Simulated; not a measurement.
Reactions of GeH$_{8}$SSi$_{2}$ (`S[SiH2][SiH2][GeH3]`).

Gas-phase electronic energies from the program, PBE0-D4/def2-TZVP geometries. CCSD(T)/CBS is the MP2 limit (def2-TZVPP, def2-QZVPP) plus CCSD(T) − MP2 in def2-TZVPP, frozen cores. This one scheme is used for every species. DFT in def2-TZVPP. For Ge outer-core shells are correlated without core-valence functions, which leaves a few kJ/mol of doubt a bond. Scalar relativity is left out up to krypton. Each species was taken in one conformer, which may not be the lowest.

| reaction | CCSD(T)/CBS(def2) (kJ/mol) |
| --- | --- |
| `S[SiH2][SiH2][GeH3]` + H₂S → `S[SiH2][GeH3]` + `[SiH3]S` | ? |
| `S[SiH2][SiH2][GeH3]` + H₂ → `[SiH3][GeH3]` + `[SiH3]S` | -8 |
| `S[SiH2][SiH2][GeH3]` + `OCS` → `SCO[SiH2]S` + `[SiH3][GeH3]` | -99 |
| `S[SiH2][SiH2][GeH3]` + H₂S → `S[SiH2]S` + `[SiH3][GeH3]` | -49 |
| `S[SiH2][SiH2][GeH3]` + `NCS` → `NC[S][GeH3]` + `[SiH3][SiH2]S` | ? |
| `S[SiH2][SiH2][GeH3]` + `C=C(N)OC` → `C[SiH2][SiH2]S` + `C=C(N)[O][GeH3]` | -79 |
| `S[SiH2][SiH2][GeH3]` + CH₄ → `C[SiH2][SiH2]S` + GeH₄ | 34 |
| `S[SiH2][SiH2][GeH3]` + `O=CO` → `O=[C](O)[GeH3]` + `[SiH3][SiH2]S` | 48 |
| `S[SiH2][SiH2][GeH3]` + CH₃OH → `C[O][GeH3]` + `[SiH3][SiH2]S` | ? |
| `S[SiH2][SiH2][GeH3]` + `[Cl][GeH3]` → `[Cl][GeH2][GeH3]` + `[SiH3][SiH2]S` | -6 |

(1) Fill in the missing values. (An estimate is asked.)

Largest T1 diagnostic: 0.016, for `O=CO`.

Results:

(1) The calculation gave: `S[SiH2][SiH2][GeH3]` + H₂S → `S[SiH2][GeH3]` + `[SiH3]S`: -43.8 kJ/mol; `S[SiH2][SiH2][GeH3]` + `NCS` → `NC[S][GeH3]` + `[SiH3][SiH2]S`: -28.2 kJ/mol; `S[SiH2][SiH2][GeH3]` + CH₃OH → `C[O][GeH3]` + `[SiH3][SiH2]S`: +6.4 kJ/mol.

Wall times of runs on species here (2 to 12 atoms): PBE0-D4/def2-TZVPP single point (23 runs), 0.05 to 8.5 s each on 2 to 4 threads; MP2/def2-QZVPP single point (17 runs), 5.5 to 52 s each on 2 to 4 threads; CCSD(T)/def2-QZVPP single point (6 runs), 0.15 s to 8 min each on 2 threads; PBE0-D4/def2-TZVP vibrational analysis (20 runs), 0.15 s to 4.4 min each on 2 to 4 threads. They ran on various AMD EPYC, Arm Neoverse and Intel Xeon processors (where recorded). Some hosts were shared with other jobs. The program was a development build.
